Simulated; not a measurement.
Species: LaO, charge 0, doublet. LaO (SMILES [O]=[La], doublet).
B3LYP-D3(BJ)/def2-TZVP minimum from the program:
```
La
O 1 1.9220
```
Charge 0, spin multiplicity 2.

Total energies in def2-TZVPP, 9 correlated electrons, 5 frozen orbitals. UHF or UKS for unpaired electrons; spin-orbit terms are left out. Cores are frozen in correlated methods (noble-gas shells, and filled d and f shells in the p block). Past Kr the def2 sets carry scalar-relativistic core potentials.

| method | program | energy (Eh) | minus CCSDT(Q) (mEh) |
|---|---|---|---|
| HF | unnamed code | -106.05191 | 309.43 |
| MP2 | unnamed code | -106.36302 | -1.68 |
| CCSD | unnamed code | -106.34318 | 18.16 |
| CCSD(T) | unnamed code | -106.36057 | 0.77 |
| CCSDT(Q) | unnamed code | -106.36134 | 0.00 |

Rough core times of the program's runs on a shared machine: CCSD(T) 50 s, CCSDT(Q) 7 min.
